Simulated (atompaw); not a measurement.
Building the PAW (atompaw) potential for holmium (LDA (PW92), scalar-relativistic).

```json
{"Element": "Ho", "Generator": "atompaw 4.2.0.5", "Type": "PAW", "Functional": "LDA (PW92)", "Relativity": "scalar-relativistic", "Frozen core": "[Kr] 4d10 5s2", "Valence charge": "19", "Reference configuration": "4f10 5p6 5d0 6s0 6p0 (charge +3)", "Partial waves": "6s (bound, empty): rc 2.90 bohr; 6s channel at -1.15 Ry: rc 2.90 bohr; 5p (bound): rc 1.55 bohr; 6p (bound, empty): rc 3.00 bohr; 5d (bound, empty): rc 3.00 bohr; 5d channel at -0.75 Ry: rc 3.00 bohr; 4f (bound): rc 1.00 bohr; 4f channel at -1.75 Ry: rc 1.00 bohr", "Local potential": "ultrasoft scheme with l = 4 at 0 Ry, radius 2.60 bohr", "Core correction": "smooth core density matched at 2.95 bohr", "Augmentation charge": "besselshape compensation charge, radius 2.80 bohr; PAW radius 3.00 bohr; waves and projectors: custom rrkj gramschmidtortho"}
```

All-electron outer shells of the reference configuration (LDA (PW92), scalar-relativistic, ld1.x):

```
shell  level (eV)  outermost node (bohr)  outermost maximum (bohr)
   4d     -192.08                   0.25                      0.52
   5s      -80.42                   0.61                      1.13
   5p      -54.76                   0.66                      1.28
   4f      -35.44                      –                      0.52
   5d      -25.14                   0.74                      1.73
   6s      -23.37                   1.48                      2.74
   6p      -17.42                   1.73                      3.26
```

Question: Does the generator finish with these settings?

Answer: No. atompaw 4.2.0.5 stopped with "atompaw: The overlap operator has at least one negative eigenvalue!": the overlap operator built from these waves and projectors is not positive definite.

The atompaw run behind this lasted 36 s of wall time on one thread (processor not recorded).
